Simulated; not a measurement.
The multiplicity was assumed; other spin states weren't computed. def2 core potentials replace the inner electrons of Mo. The geometry has C4h symmetry (within 0.05 Å) and had no frequency check at the DFT level, so a distortion to lower symmetry isn't ruled out.

Species: C28H48Mo2N12 with the pieces (SMILES) C1CN=C2[N-]CCCN2C1 (charge 0, multiplicity 1).

These are PBE-D3(BJ)/def2-SVP run with values and carry that method's errors. No frequencies were computed at this level.

Input:
```yaml
crystal:
  periodic: [false, false, false]
  atoms:
    - { symbol: Mo, position_ang: [-0.005147, 0.030715, 1.134076] }
    - { symbol: Mo, position_ang: [-0.00746, -0.014776, -1.174756] }
    - { symbol: C, position_ang: [4.077948, 0.274256, 2.40211] }
    - { symbol: C, position_ang: [2.705942, -0.378961, 2.369445] }
    - { symbol: N, position_ang: [2.023489, -0.158613, 1.146799] }
    - { symbol: C, position_ang: [2.715327, -0.065067, -0.017654] }
    - { symbol: N, position_ang: [1.990388, -0.074246, -1.183239] }
    - { symbol: C, position_ang: [2.751204, -0.113074, -2.397625] }
    - { symbol: C, position_ang: [4.085746, 0.601907, -2.304617] }
    - { symbol: C, position_ang: [4.878249, -0.079366, -1.227586] }
    - { symbol: N, position_ang: [4.13006, -0.01252, 0.024323] }
    - { symbol: C, position_ang: [4.852235, -0.282159, 1.237316] }
    - { symbol: H, position_ang: [4.022826, 1.318075, 2.308385] }
    - { symbol: H, position_ang: [4.634173, 0.032507, 3.329382] }
    - { symbol: H, position_ang: [2.817671, -1.452563, 2.551224] }
    - { symbol: H, position_ang: [2.059383, 0.013534, 3.175] }
    - { symbol: H, position_ang: [2.08687, 0.32808, -3.147476] }
    - { symbol: H, position_ang: [2.90408, -1.202188, -2.725119] }
    - { symbol: H, position_ang: [3.920593, 1.648211, -2.089255] }
    - { symbol: H, position_ang: [4.643854, 0.533788, -3.278161] }
    - { symbol: H, position_ang: [5.793216, 0.42521, -1.072023] }
    - { symbol: H, position_ang: [5.080223, -1.100155, -1.494232] }
    - { symbol: H, position_ang: [5.839381, 0.15834, 1.123544] }
    - { symbol: H, position_ang: [4.979551, -1.348958, 1.338784] }
    - { symbol: C, position_ang: [-0.240497, 4.085151, 2.395046] }
    - { symbol: C, position_ang: [0.387439, 2.667608, 2.347352] }
    - { symbol: N, position_ang: [0.131036, 2.047813, 1.11951] }
    - { symbol: C, position_ang: [0.10681, 2.668131, -0.007715] }
    - { symbol: N, position_ang: [0.062428, 2.004087, -1.156976] }
    - { symbol: C, position_ang: [0.129562, 2.750226, -2.414461] }
    - { symbol: C, position_ang: [-0.594383, 4.099868, -2.320047] }
    - { symbol: C, position_ang: [0.098411, 4.884717, -1.208956] }
    - { symbol: N, position_ang: [0.034872, 4.086154, 0.000764] }
    - { symbol: C, position_ang: [0.299642, 4.836136, 1.206839] }
    - { symbol: H, position_ang: [-1.347382, 3.99559, 2.304067] }
    - { symbol: H, position_ang: [-0.017205, 4.645396, 3.331891] }
    - { symbol: H, position_ang: [1.461481, 2.843698, 2.571631] }
    - { symbol: H, position_ang: [-0.014438, 2.076274, 3.170894] }
    - { symbol: H, position_ang: [-0.336109, 2.135227, -3.178341] }
    - { symbol: H, position_ang: [1.171491, 2.924982, -2.702366] }
    - { symbol: H, position_ang: [-1.621, 3.900528, -2.068754] }
    - { symbol: H, position_ang: [-0.496741, 4.634365, -3.303138] }
    - { symbol: H, position_ang: [-0.432576, 5.825404, -1.02132] }
    - { symbol: H, position_ang: [1.137038, 5.13844, -1.513211] }
    - { symbol: H, position_ang: [-0.168436, 5.847787, 1.138951] }
    - { symbol: H, position_ang: [1.386472, 4.969591, 1.353616] }
    - { symbol: C, position_ang: [-4.07439, -0.264684, 2.448739] }
    - { symbol: C, position_ang: [-2.702213, 0.376602, 2.35402] }
    - { symbol: N, position_ang: [-2.043493, 0.141316, 1.128154] }
    - { symbol: C, position_ang: [-2.69002, 0.108369, -0.032662] }
    - { symbol: N, position_ang: [-2.068607, 0.062933, -1.134837] }
    - { symbol: C, position_ang: [-2.725783, 0.126123, -2.426257] }
    - { symbol: C, position_ang: [-4.059534, -0.60455, -2.334373] }
    - { symbol: C, position_ang: [-4.873198, 0.088991, -1.232522] }
    - { symbol: N, position_ang: [-4.112887, 0.055402, 0.012001] }
    - { symbol: C, position_ang: [-4.834506, 0.278151, 1.233958] }
    - { symbol: H, position_ang: [-4.045883, -1.32784, 2.338243] }
    - { symbol: H, position_ang: [-4.630822, -0.022125, 3.318305] }
    - { symbol: H, position_ang: [-2.804675, 1.458977, 2.573976] }
    - { symbol: H, position_ang: [-2.080663, -0.065745, 3.191831] }
    - { symbol: H, position_ang: [-2.071601, -0.352287, -3.170879] }
    - { symbol: H, position_ang: [-2.954841, 1.198324, -2.693434] }
    - { symbol: H, position_ang: [-3.93391, -1.63658, -2.045101] }
    - { symbol: H, position_ang: [-4.632216, -0.475733, -3.269052] }
    - { symbol: H, position_ang: [-5.790065, -0.431801, -1.077974] }
    - { symbol: H, position_ang: [-5.075076, 1.142992, -1.458247] }
    - { symbol: H, position_ang: [-5.813167, -0.148125, 1.139677] }
    - { symbol: H, position_ang: [-5.013595, 1.401789, 1.32232] }
    - { symbol: C, position_ang: [0.267471, -4.090068, 2.39808] }
    - { symbol: C, position_ang: [-0.331225, -2.682319, 2.36592] }
    - { symbol: N, position_ang: [-0.115135, -2.0295, 1.124275] }
    - { symbol: C, position_ang: [-0.137508, -2.714048, 0.01179] }
    - { symbol: N, position_ang: [-0.106046, -1.996072, -1.135432] }
    - { symbol: C, position_ang: [-0.136378, -2.749946, -2.403997] }
    - { symbol: C, position_ang: [0.583609, -4.080037, -2.375766] }
    - { symbol: C, position_ang: [-0.141345, -4.843873, -1.223498] }
    - { symbol: N, position_ang: [0.002012, -4.080327, 0.038017] }
    - { symbol: C, position_ang: [-0.250576, -4.857486, 1.218733] }
    - { symbol: H, position_ang: [1.333402, -4.004268, 2.300594] }
    - { symbol: H, position_ang: [0.018796, -4.632578, 3.318892] }
    - { symbol: H, position_ang: [-1.450371, -2.827997, 2.561102] }
    - { symbol: H, position_ang: [0.034782, -2.088743, 3.166338] }
    - { symbol: H, position_ang: [0.358103, -2.092605, -3.164726] }
    - { symbol: H, position_ang: [-1.196043, -2.884859, -2.694925] }
    - { symbol: H, position_ang: [1.626889, -3.893762, -2.113621] }
    - { symbol: H, position_ang: [0.522484, -4.649716, -3.293151] }
    - { symbol: H, position_ang: [0.448534, -5.827901, -1.035901] }
    - { symbol: H, position_ang: [-1.125829, -5.095377, -1.490335] }
    - { symbol: H, position_ang: [0.180469, -5.780923, 1.126429] }
    - { symbol: H, position_ang: [-1.364056, -4.995355, 1.33219] }
basis:
  gaussian: { orbitals: def2-svp }
hamiltonian:
  xc: pbe
  dispersion: d3bj
relax:
  max_steps: 150
  f_tol: 0.02
scf:
  lower_state_search: light
```

Output:

```
[...]
relax step   6: F+E_penalty+E_count = -51330.46420776 eV  Δ(F+E_penalty+E_count) = -8.080e-3 eV  max|allowed force component| = 6.721e-3 eV/Å  Δτ_max = 0.0367 Å  (39 SCF iters, accepted)
these checks for a lower state are left out or cut short: starts, cluster_reference, orbital_swaps, neighbouring_geometries, increment
9878 factors; their error is unknown
mean field -51326.26504844 eV, -1886.2054503381 hartree, gradient 1.3e-5 eV, S^2 0.000000; 0 other end points of the search recorded, 0 dependent functions left out
reference -51326.26514640 eV, -1886.2054539382 hartree; 164, 164 occupied and 698, 698 virtual orbitals, 9878 factors
relax step   7: F+E_penalty+E_count = -51330.46679982 eV  Δ(F+E_penalty+E_count) = -2.592e-3 eV  max|allowed force component| = 2.446e-2 eV/Å  Δτ_max = 0.0449 Å  (39 SCF iters, accepted)
these checks for a lower state are left out or cut short: starts, cluster_reference, orbital_swaps, neighbouring_geometries, increment
9878 factors; their error is unknown
mean field -51326.26663856 eV, -1886.2055087741 hartree, gradient 1.3e-5 eV, S^2 0.000000; 0 other end points of the search recorded, 0 dependent functions left out
reference -51326.26673648 eV, -1886.2055123727 hartree; 164, 164 occupied and 698, 698 virtual orbitals, 9878 factors
relax step   8: F+E_penalty+E_count = -51330.46807225 eV  Δ(F+E_penalty+E_count) = -1.272e-3 eV  max|allowed force component| = 2.342e-2 eV/Å  Δτ_max = 0.0435 Å  (39 SCF iters, accepted)
these checks for a lower state are left out or cut short: starts, cluster_reference, orbital_swaps, neighbouring_geometries, increment
9878 factors; their error is unknown
mean field evaluation 96: about -51326.8166 eV, gradient 2.7e0 eV
mean field -51326.26682056 eV, -1886.2055154626 hartree, gradient 1.3e-5 eV, S^2 0.000000; 0 other end points of the search recorded, 0 dependent functions left out
reference -51326.26691845 eV, -1886.2055190597 hartree; 164, 164 occupied and 698, 698 virtual orbitals, 9878 factors
relax step   9: F+E_penalty+E_count = -51330.46844120 eV  Δ(F+E_penalty+E_count) = -3.689e-4 eV  max|allowed force component| = 3.612e-2 eV/Å  Δτ_max = 0.0339 Å  (39 SCF iters, accepted)
these checks for a lower state are left out or cut short: starts, cluster_reference, orbital_swaps, neighbouring_geometries, increment
9878 factors; their error is unknown
mean field -51326.26732776 eV, -1886.2055341016 hartree, gradient 1.3e-5 eV, S^2 0.000000; 0 other end points of the search recorded, 0 dependent functions left out
reference -51326.26742564 eV, -1886.2055376986 hartree; 164, 164 occupied and 698, 698 virtual orbitals, 9878 factors
relax step  10: F+E_penalty+E_count = -51330.46923627 eV  Δ(F+E_penalty+E_count) = -7.951e-4 eV  max|allowed force component| = 2.422e-2 eV/Å  Δτ_max = 0.0169 Å  (40 SCF iters, accepted)
these checks for a lower state are left out or cut short: starts, cluster_reference, orbital_swaps, neighbouring_geometries, increment
9878 factors; their error is unknown
mean field -51326.26737577 eV, -1886.2055358660 hartree, gradient 1.2e-5 eV, S^2 0.000000; 0 other end points of the search recorded, 0 dependent functions left out
reference -51326.26747367 eV, -1886.2055394636 hartree; 164, 164 occupied and 698, 698 virtual orbitals, 9878 factors
relax step  11: F+E_penalty+E_count = -51330.46956227 eV  Δ(F+E_penalty+E_count) = -3.260e-4 eV  max|allowed force component| = 2.767e-2 eV/Å  Δτ_max = 0.0195 Å  (40 SCF iters, accepted)
these checks for a lower state are left out or cut short: starts, cluster_reference, orbital_swaps, neighbouring_geometries, increment
9878 factors; their error is unknown
mean field -51326.26759929 eV, -1886.2055440803 hartree, gradient 2.0e-5 eV, S^2 0.000000; 0 other end points of the search recorded, 0 dependent functions left out
reference -51326.26769720 eV, -1886.2055476782 hartree; 164, 164 occupied and 698, 698 virtual orbitals, 9878 factors
relax step  12: F+E_penalty+E_count = -51330.46976449 eV  Δ(F+E_penalty+E_count) = -2.022e-4 eV  max|allowed force component| = 1.149e-2 eV/Å  Δτ_max = 0.0079 Å  (40 SCF iters, accepted)
9878 factors; their error is unknown
mean field evaluation 128: about -51326.2676 eV, gradient 6.5e-3 eV
mean field evaluation 160: about -51326.2676 eV, gradient 1.5e-5 eV
mean field -51326.26759929 eV, -1886.2055440803 hartree, gradient 2.1e-5 eV, S^2 0.000000; 1 other end points of the search recorded, 0 dependent functions left out
reference -51326.26769720 eV, -1886.2055476782 hartree; 164, 164 occupied and 698, 698 virtual orbitals, 9878 factors
Total energy: -51330.46986239 eV, -1886.3599744009 hartree
Atom 0 at     0.002366     0.004185     1.040365 Å, force    -0.003888     0.008241    -0.003540 eV/Å
Atom 1 at     0.000645     0.005655    -1.035603 Å, force    -0.003269     0.003308     0.004294 eV/Å
Atom 2 at     4.235994     0.402252     2.410234 Å, force    -0.001596     0.000373     0.001714 eV/Å
Atom 3 at     2.820767    -0.170549     2.430319 Å, force     0.002345     0.001004    -0.001601 eV/Å
Atom 4 at     2.144821    -0.038007     1.152213 Å, force     0.003077    -0.002348    -0.000391 eV/Å
Atom 5 at     2.846633    -0.040082     0.000428 Å, force    -0.001486    -0.000439     0.002611 eV/Å
Atom 6 at     2.143420    -0.033733    -1.150365 Å, force    -0.000268     0.000280    -0.001707 eV/Å
Atom 7 at     2.818207    -0.155262    -2.430225 Å, force     0.000341     0.002267     0.001212 eV/Å
Atom 8 at     4.232271     0.420025    -2.407095 Å, force    -0.001462    -0.000245    -0.000749 eV/Å
Atom 9 at     4.982637    -0.196656    -1.233574 Å, force    -0.000686     0.001450     0.000849 eV/Å
Atom 10 at     4.252678     0.023412    -0.000044 Å, force    -0.004693    -0.003206     0.003365 eV/Å
Atom 11 at     4.983947    -0.206735     1.231080 Å, force    -0.001551    -0.000457    -0.002589 eV/Å
Atom 12 at     4.193173     1.505491     2.287752 Å, force    -0.000165    -0.000594     0.000209 eV/Å
Atom 13 at     4.767595     0.183221     3.359041 Å, force    -0.000135     0.000313    -0.002012 eV/Å
Atom 14 at     2.870272    -1.246987     2.735711 Å, force    -0.000145    -0.000299    -0.000287 eV/Å
Atom 15 at     2.214423     0.338031     3.212812 Å, force    -0.000436     0.000189     0.001382 eV/Å
Atom 16 at     2.210242     0.358324    -3.208239 Å, force    -0.000531    -0.000745    -0.000016 eV/Å
Atom 17 at     2.869401    -1.229099    -2.744046 Å, force     0.000343    -0.002319     0.000064 eV/Å
Atom 18 at     4.187437     1.522091    -2.275873 Å, force    -0.000381     0.002094     0.000154 eV/Å
Atom 19 at     4.763168     0.209644    -3.358092 Å, force     0.002123    -0.000932    -0.001371 eV/Å
Atom 20 at     5.990230     0.260195    -1.121564 Å, force     0.004305     0.002257    -0.000313 eV/Å
Atom 21 at     5.151244    -1.289083    -1.426712 Å, force     0.001110    -0.004636    -0.000741 eV/Å
Atom 22 at     5.992137     0.249461     1.121180 Å, force     0.001872     0.001464     0.000010 eV/Å
Atom 23 at     5.151151    -1.300976     1.415881 Å, force     0.000692     0.000104    -0.000364 eV/Å
Atom 24 at    -0.399998     4.234700     2.416565 Å, force    -0.000211    -0.003411     0.001104 eV/Å
Atom 25 at     0.176394     2.820837     2.434156 Å, force    -0.000506     0.006170     0.000435 eV/Å
Atom 26 at     0.045114     2.146792     1.155067 Å, force    -0.003400    -0.005375    -0.000716 eV/Å
Atom 27 at     0.045261     2.850091     0.004336 Å, force     0.001129     0.008945     0.002127 eV/Å
Atom 28 at     0.040002     2.148929    -1.147632 Å, force    -0.003823    -0.004836    -0.002380 eV/Å
Atom 29 at     0.159978     2.826127    -2.426423 Å, force    -0.002679    -0.000047     0.003716 eV/Å
Atom 30 at    -0.418298     4.238965    -2.401022 Å, force     0.001005    -0.001189     0.000098 eV/Å
Atom 31 at     0.196509     4.988767    -1.226081 Å, force    -0.000929     0.000168    -0.001889 eV/Å
Atom 32 at    -0.021634     4.256103     0.006112 Å, force     0.004059    -0.006832     0.004796 eV/Å
Atom 33 at     0.206624     4.986031     1.238372 Å, force     0.000701     0.000550    -0.002749 eV/Å
Atom 34 at    -1.503178     4.189194     2.294468 Å, force     0.000721    -0.000010     0.000045 eV/Å
Atom 35 at    -0.181952     4.765490     3.366031 Å, force    -0.000219    -0.000366    -0.001226 eV/Å
Atom 36 at     1.252779     2.872593     2.739398 Å, force     0.000230    -0.000515    -0.000647 eV/Å
Atom 37 at    -0.330416     2.211967     3.215826 Å, force    -0.000376    -0.000755     0.001540 eV/Å
Atom 38 at    -0.352424     2.218348    -3.205332 Å, force     0.000962    -0.000815    -0.000520 eV/Å
Atom 39 at     1.233673     2.880089    -2.740176 Å, force     0.002635     0.000194    -0.000371 eV/Å
Atom 40 at    -1.520327     4.191664    -2.270199 Å, force    -0.001441    -0.000702     0.000212 eV/Å
Atom 41 at    -0.208700     4.771918    -3.351067 Å, force     0.000414     0.001723    -0.000938 eV/Å
Atom 42 at    -0.263008     5.995004    -1.112384 Å, force    -0.001806     0.003240     0.000004 eV/Å
Atom 43 at     1.288524     5.160715    -1.418917 Å, force     0.003346     0.000371    -0.000720 eV/Å
Atom 44 at    -0.252504     5.993118     1.130206 Å, force    -0.001042     0.001074    -0.000384 eV/Å
Atom 45 at     1.300429     5.156215     1.423139 Å, force    -0.000538     0.000166     0.000009 eV/Å
Atom 46 at    -4.228117    -0.400341     2.416605 Å, force     0.000970     0.000784    -0.000658 eV/Å
Atom 47 at    -2.814302     0.175987     2.435250 Å, force    -0.003062    -0.000939     0.000656 eV/Å
Atom 48 at    -2.140276     0.047409     1.155823 Å, force     0.004521    -0.007757    -0.002151 eV/Å
Atom 49 at    -2.843690     0.048814     0.005107 Å, force    -0.011489     0.006752     0.006111 eV/Å
Atom 50 at    -2.142761     0.045391    -1.146898 Å, force     0.009491    -0.005842    -0.004351 eV/Å
Atom 51 at    -2.819920     0.166822    -2.425515 Å, force    -0.000316    -0.002546     0.003217 eV/Å
Atom 52 at    -4.232544    -0.411890    -2.400619 Å, force     0.000194     0.001405     0.001198 eV/Å
Atom 53 at    -4.982374     0.201764    -1.225043 Å, force    -0.000536    -0.002036    -0.002069 eV/Å
Atom 54 at    -4.249718    -0.017422     0.006959 Å, force     0.007766     0.002494     0.003008 eV/Å
Atom 55 at    -4.979493     0.208801     1.239613 Å, force     0.000193     0.000098     0.000051 eV/Å
Atom 56 at    -4.182757    -1.503282     2.292157 Å, force     0.000291     0.001252     0.000284 eV/Å
Atom 57 at    -4.758845    -0.184217     3.366556 Å, force     0.000565    -0.000264    -0.001542 eV/Å
Atom 58 at    -2.865932     1.251715     2.742890 Å, force     0.000284    -0.000312    -0.001172 eV/Å
Atom 59 at    -2.205361    -0.332573     3.215766 Å, force     0.000443     0.000293     0.001313 eV/Å
Atom 60 at    -2.211887    -0.344420    -3.204991 Å, force     0.000104     0.000728    -0.000937 eV/Å
Atom 61 at    -2.874199     1.240878    -2.738008 Å, force    -0.000202     0.002578    -0.000052 eV/Å
Atom 62 at    -4.184871    -1.514007    -2.270718 Å, force     0.000533    -0.001654     0.000121 eV/Å
Atom 63 at    -4.765810    -0.201636    -3.350321 Å, force    -0.001406     0.000599    -0.001778 eV/Å
Atom 64 at    -5.988588    -0.257933    -1.111845 Å, force    -0.003286    -0.001723     0.000316 eV/Å
Atom 65 at    -5.154351     1.293898    -1.416981 Å, force    -0.000726     0.004124    -0.000557 eV/Å
Atom 66 at    -5.986713    -0.249841     1.130760 Å, force    -0.001400    -0.001119    -0.000703 eV/Å
Atom 67 at    -5.149310     1.302299     1.426615 Å, force    -0.000085    -0.000990    -0.000580 eV/Å
Atom 68 at     0.405724    -4.228395     2.410506 Å, force     0.000546     0.003101     0.001975 eV/Å
Atom 69 at    -0.170077    -2.814355     2.431141 Å, force     0.000777    -0.003957    -0.000231 eV/Å
Atom 70 at    -0.040751    -2.138383     1.152780 Å, force     0.005679     0.000980    -0.000244 eV/Å
Atom 71 at    -0.042739    -2.840267     0.001092 Å, force    -0.003998     0.002122     0.000284 eV/Å
Atom 72 at    -0.039446    -2.137145    -1.149811 Å, force     0.004602    -0.001293    -0.002345 eV/Å
Atom 73 at    -0.162665    -2.812552    -2.429243 Å, force     0.002127     0.000856     0.002730 eV/Å
Atom 74 at     0.416648    -4.224962    -2.407243 Å, force    -0.000574    -0.000735     0.001000 eV/Å
Atom 75 at    -0.195500    -4.977144    -1.232363 Å, force     0.001931     0.001238    -0.000881 eV/Å
Atom 76 at     0.023772    -4.246108     0.000711 Å, force    -0.003597     0.001071     0.002284 eV/Å
Atom 77 at    -0.203089    -4.977787     1.232215 Å, force    -0.001205     0.001161    -0.003199 eV/Å
Atom 78 at     1.508726    -4.183173     2.286592 Å, force    -0.000999     0.000130     0.000292 eV/Å
Atom 79 at     0.189101    -4.760351     3.359659 Å, force     0.000144     0.000033    -0.001879 eV/Å
Atom 80 at    -1.245981    -2.866092     2.738095 Å, force     0.000129     0.000284    -0.000668 eV/Å
Atom 81 at     0.338320    -2.206864     3.212853 Å, force    -0.000040     0.000741     0.001513 eV/Å
Atom 82 at     0.347068    -2.203217    -3.208703 Å, force    -0.000840    -0.000095    -0.000410 eV/Å
Atom 83 at    -1.237227    -2.866861    -2.740086 Å, force    -0.001887    -0.000129    -0.000006 eV/Å
Atom 84 at     1.518905    -4.177007    -2.278398 Å, force     0.000831     0.000682     0.000137 eV/Å
Atom 85 at     0.205727    -4.756727    -3.357665 Å, force    -0.000619    -0.001316    -0.001025 eV/Å
Atom 86 at     0.265293    -5.983103    -1.121013 Å, force     0.000893    -0.002399     0.000385 eV/Å
Atom 87 at    -1.287672    -5.149831    -1.423659 Å, force    -0.002760    -0.000697    -0.000880 eV/Å
Atom 88 at     0.255318    -5.984911     1.121872 Å, force     0.001557    -0.002134    -0.000434 eV/Å
Atom 89 at    -1.296730    -5.147566     1.418298 Å, force     0.000708    -0.000440     0.000149 eV/Å
Dipole moment:     0.000361    -0.002306    -0.001188 e Å
```

Cost: very roughly 50 core-minutes.
